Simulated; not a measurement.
The gradient vanishes at this geometry of GeI2.

```xyz
3

Ge     0.0155     0.0109     0.8183
I      1.1037    -1.9070    -0.4048
I     -1.1191     1.8960    -0.4136
```
Charge 0, spin multiplicity 3.

**Question.** Is this stationary point a minimum or a saddle point for PBE0/def2-TZVP with def2 ECPs, unrestricted? Give the evidence from the Hessian.

**Answer.** Minimum. Modes (cm⁻¹): 57, 194, 263. At this level the state lies 43.8 kcal/mol above the end found at multiplicity 1. At this point <S²> = 2.01. Spin–orbit coupling is left out, which matters for heavy atoms.
